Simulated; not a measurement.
Values are calculated unless marked as measured or tabulated.
The vanadium ion V+, configuration [Ar] 3d3 4p1 (not the ground configuration). Code: a radial shooting solver on a logarithmic mesh with Libxc functionals. Model: scalar-relativistic Kohn-Sham, r2SCAN, spin-polarised, spherical densities, finite nucleus; open shells are filled with parallel spins first; meta-GGA in the generalised Kohn-Sham scheme; Fermi nuclear charge, rms radius 3.6002 fm.

Radial electron density D(r) = 4 pi r^2 rho(r):

r (bohr),D(r) (e/bohr),spin D(r)
0.003759,1.319,-0.0000886
0.004307,1.681,-0.000113
0.004974,2.166,-0.000145
0.005699,2.739,-0.000183
0.006529,3.448,-0.000230
0.00748,4.315,-0.000287
0.00857,5.367,-0.000356
0.009818,6.626,-0.000437
0.01125,8.114,-0.000531
0.01289,9.842,-0.000638
0.01476,11.81,-0.000755
0.01692,13.99,-0.000879
0.01954,16.49,-0.00101
0.02238,18.95,-0.00112
0.02564,21.37,-0.00120
0.02938,23.61,-0.00122
0.03366,25.48,-0.00117
0.03856,26.81,-0.00101
0.04418,27.43,-0.000695
0.05062,27.26,-0.000200
0.05799,26.32,0.000519
0.06644,24.81,0.00151
0.07612,23.06,0.00285
0.0879,21.47,0.00486
0.1007,20.74,0.00769
0.1154,21.12,0.0122
0.1322,22.68,0.0197
0.1514,25.11,0.0328
0.1735,27.68,0.0551
0.1988,29.47,0.0919
0.2278,29.58,0.150
0.2609,27.57,0.239
0.2989,23.64,0.367
0.3452,18.34,0.555
0.3955,13.59,0.786
0.4532,10.30,1.07
0.5192,9.025,1.38
0.5948,9.491,1.70
0.6815,10.78,1.97
0.7807,11.73,2.15
0.8945,11.59,2.19
1.025,10.26,2.09
1.174,8.124,1.88
1.345,5.789,1.60
1.553,3.658,1.29
1.78,2.221,1.03
2.039,1.336,0.824
2.336,0.8602,0.674
2.676,0.6226,0.566
3.066,0.4931,0.479
3.513,0.3960,0.393
4.025,0.2999,0.299
4.611,0.2035,0.203
5.283,0.1192,0.119
6.101,0.05581,0.0558
6.99,0.02219,0.0222
8.008,0.007047,0.00705
9.175,0.001743,0.00174
10.51,0.0003271,0.000327

D(r) has 3 maxima, at r = 0.0460, 0.215, 0.826 bohr, and minima at 0.103, 0.532 bohr, inside which lie 2.13, 10.49 electrons.

Cost: the calculation behind this took 0.13 s on one thread (processor not recorded).
